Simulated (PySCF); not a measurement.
An unknown is described by computed data only.

Formula: C3H10GeO2.

- Triplet: lowest triplet excitation (Tamm–Dancoff): 6.81 eV [TDA CAM-B3LYP/def2-SVPD]
- Valence photoelectron: vertical ionisation energy: 10.07 eV [ΔSCF CAM-B3LYP/def2-SVPD]
- Rotational structure: rotational constants A, B, C: 5.111, 1.316, 1.116 GHz [PBE0-D3(BJ)/def2-SVP]
- Dipole: 2.09 D [CAM-B3LYP/def2-SVPD]
- Polarisability: 75.4 au [CAM-B3LYP/def2-SVPD]
- XPS: C1s 290.7, C1s 292.1, C1s 292.1, O1s 537.4, O1s 537.6 eV [ΔSCF SCAN, pcX-2 on the ionised atom, pcseg-1 elsewhere, spin-free X2C]
- 13C NMR: chemical shifts (computed TMS as zero) by class: 65.5 (1 C), 54.1 (1 C), 22.8 (1 C) ppm [GIAO PBE0/pcSseg-1]

Electronic properties: PySCF, gas phase, density fitting. Levels stand in brackets. Isolated species at its PBE0-D3(BJ)/def2-SVP geometry (one conformer only). Relativistic effects, spin–orbit coupling among them, are left out (core-ionisation runs apart) although an element past zinc is present. NMR values are class means; diastereotopic atoms form classes of their own.

Question: What is the compound? Reason from the data.

Answer: Numbering: `[CH3:1][CH2:2][O:3][GeH2:4][O:5][CH3:6]`. 3 carbons fall into 3 classes; from least to most shielded: sp3 carbon bound to oxygen [C2] (65.5 ppm), methoxy carbon [C6] (54.1 ppm), methyl carbon [C1] (22.8 ppm). The core levels belong to: C1s 290.7 eV, methyl carbon [C1]; C1s 292.1 eV, methoxy carbon [C6]; C1s 292.1 eV, sp3 carbon bound to oxygen [C2]; O1s 537.4 eV, oxygen bonded to C and Ge [O3]; O1s 537.6 eV, oxygen bonded to C and Ge [O5]. No core level of Ge was computed. The first electron is taken from the HOMO, whose largest Löwdin shares are 0.39 on an oxygen bonded to C and Ge, 0.22 on an oxygen bonded to C and Ge, 0.08 on the methoxy carbon and 0.07 on the germanium bonded to 2 O and 2 H. The optimised geometry has point group C1 and is an asymmetric top. Structure: `CC[O][GeH2][O]C`. Computed isomers that give other values at the same levels: `CCOC[O][GeH3]` (core binding energies: C1s 290.9, C1s 292.3, C1s 293.5, O1s 537.6, O1s 538.4 eV). The assignments are read from this structure; whether some other isomer fits the data as well wasn't checked.

Conformer computed: `[CH3:1][CH2:2][O:3][GeH2:4][O:5][CH3:6]`: C1–C2–O3–Ge4 82°, C2–O3–Ge4–O5 138°, O3–Ge4–O5–C6 -55°.

Timing: 5 timed runs behind this (inputs of 16 atoms) took 55 s to 12 min of wall time each (median 2.1 min), on one thread of Intel Xeon at 2.5 GHz (where recorded). For example: PBE0/pcSseg-1 NMR shielding, 55 s; PBE0-D3(BJ)/def2-SVP geometry optimisation, 4.9 min; TDDFT CAM-B3LYP/def2-SVPD, 12 min. The times give a sense of scale, and aren't a controlled comparison. Some hosts were shared with other jobs.
